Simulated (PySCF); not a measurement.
Species: C6H9FO2.
SMILES with atom numbers: `[CH2:1]=[CH:2][C@@:3]1([F:4])[CH2:5][O:6][CH2:7][CH2:8][O:9]1` (hydrogens: H10, H11 on C1; H12 on C2; H13, H14 on C5; H15, H16 on C7; H17, H18 on C8)

Computed by this run: PySCF, PBE0-D3(BJ)/def2-SVP geometry optimisation, gas phase; density fitting, grid level 1; the optimiser is geomeTRIC in internal coordinates, started from a GFN2-xTB structure with every atom displaced at random (about 0.01 Å).

The end geometry, which sets the zero of energy:
```
atom  x, y, z in Å
C1      2.6876    0.2275    0.4408
C2      1.9181   -0.0197   -0.6156
C3      0.4316    0.1672   -0.6315
F4      0.0951    0.8250   -1.8059
C5     -0.3135   -1.1708   -0.6361
O6     -1.6972   -1.0007   -0.5359
C7     -2.0311   -0.2578    0.6083
C8     -1.3599    1.0955    0.5591
O9      0.0453    0.9434    0.4420
H10     3.7672    0.0636    0.4069
H11     2.2529    0.6146    1.3656
H12     2.3349   -0.3995   -1.5538
H13    -0.1083   -1.7025   -1.5755
H14     0.0788   -1.7730    0.2081
H15    -1.7167   -0.7981    1.5253
H16    -3.1259   -0.1517    0.6267
H17    -1.7418    1.6737   -0.2993
H18    -1.5359    1.6674    1.4809
```

**Question.** These geometries come from the run, each turned onto the end geometry. Order them by energy, lowest first.
A.
```
atom  x, y, z in Å
C1      2.6862    0.1355    0.4564
C2      1.9143    0.0107   -0.6250
C3      0.4082    0.1994   -0.6448
F4      0.1206    0.8311   -1.8443
C5     -0.2875   -1.1742   -0.6315
O6     -1.6806   -1.0470   -0.4791
C7     -1.9996   -0.2699    0.6493
C8     -1.3720    1.1255    0.5137
O9      0.0258    1.0164    0.4262
H10     3.7273    0.0038    0.4351
H11     2.2234    0.4462    1.4051
H12     2.3350   -0.2549   -1.5773
H13    -0.1388   -1.6706   -1.5754
H14     0.1262   -1.7540    0.2153
H15    -1.6456   -0.7651    1.5647
H16    -3.0985   -0.1959    0.6804
H17    -1.7869    1.6358   -0.3696
H18    -1.5765    1.7311    1.4113
```
B.
```
atom  x, y, z in Å
C1      2.6906    0.2343    0.4385
C2      1.9254   -0.0112   -0.6201
C3      0.4388    0.1547   -0.6261
F4      0.0793    0.8190   -1.7920
C5     -0.3170   -1.1799   -0.6300
O6     -1.6997   -1.0058   -0.5343
C7     -2.0432   -0.2544    0.5998
C8     -1.3557    1.0909    0.5640
O9      0.0526    0.9164    0.4617
H10     3.7821    0.0872    0.3994
H11     2.2595    0.6061    1.3682
H12     2.3432   -0.3687   -1.5697
H13    -0.1264   -1.7193   -1.5731
H14     0.0766   -1.7841    0.2123
H15    -1.7396   -0.7874    1.5307
H16    -3.1365   -0.1364    0.6050
H17    -1.7141    1.6732   -0.3046
H18    -1.5350    1.6689    1.4807
```
C.
```
atom  x, y, z in Å
C1      2.6707    0.2275    0.4414
C2      1.9186   -0.0223   -0.6268
C3      0.4327    0.1657   -0.6349
F4      0.0940    0.8257   -1.8071
C5     -0.3111   -1.1721   -0.6373
O6     -1.6942   -0.9998   -0.5320
C7     -2.0250   -0.2566    0.6122
C8     -1.3531    1.0964    0.5595
O9      0.0515    0.9409    0.4418
H10     3.7495    0.0685    0.4208
H11     2.2214    0.6096    1.3622
H12     2.3418   -0.3983   -1.5632
H13    -0.1068   -1.7038   -1.5759
H14     0.0827   -1.7734    0.2068
H15    -1.7108   -0.7972    1.5278
H16    -3.1199   -0.1507    0.6318
H17    -1.7347    1.6745   -0.2982
H18    -1.5261    1.6690    1.4815
```

**Answer.** C (0.002 eV), B (0.009 eV), A (0.135 eV).

In the order of the answer:

```csv
step,E above end (eV),largest force (eV/Å),rms force component (eV/Å),rms distance from end (Å),rms bond change (Å),bond most changed (Å)
3,0.002,0.18,0.037,0.012,0.001,C1–H10 -0.002
1,0.009,0.46,0.120,0.021,0.003,C1–H10 +0.010
0,0.135,2.28,0.580,0.084,0.016,C1–H10 -0.043
```

The cost below is that of the whole optimisation. Hardware: Arm Neoverse N1, one thread, shared host with 64 logical CPUs at a one-minute load of 58. Cost: 2.4 min wall, 0.72 GiB resident at most.
